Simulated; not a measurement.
Neutral hydrogen, 1 electrons, occupied as 1s0.5 2s0.5 (fractional occupations, a model configuration). Calculated with a radial shooting solver on a logarithmic mesh with Libxc functionals: scalar-relativistic Kohn-Sham, LDA (Slater exchange, VWN5 correlation), spin-unpolarised, spherical densities, finite nucleus; Gaussian nuclear charge, rms radius 0.8783 fm; without spin polarisation the odd electron is poorly described.

Normalised radial functions P(r) = r R(r), r in bohr:

r,2p
0.07902,0.0007
0.09966,0.0011
0.1257,0.0017
0.1572,0.0026
0.1983,0.0041
0.2481,0.0063
0.3128,0.0097
0.3945,0.0148
0.4936,0.0220
0.6225,0.0329
0.785,0.0482
0.9821,0.0685
1.239,0.0962
1.562,0.1313
1.954,0.1717
2.464,0.2185
3.083,0.2658
3.888,0.3134
4.904,0.3513
6.135,0.3648
7.737,0.3391
9.757,0.2688
12.21,0.1764
15.39,0.0886
19.41,0.0331
24.29,0.0093
30.63,0.0017
38.32,0.0002
48.33,0.0000
60.94,0.0000

2p (empty): eigenvalue -0.954 eV, 0 radial nodes, <r> = 7.18 bohr, 90 % of the charge inside 11.4 bohr.

Run time: the run behind this took 0.03 s on one thread of Arm Neoverse V2. The host was shared, so the time is rough.
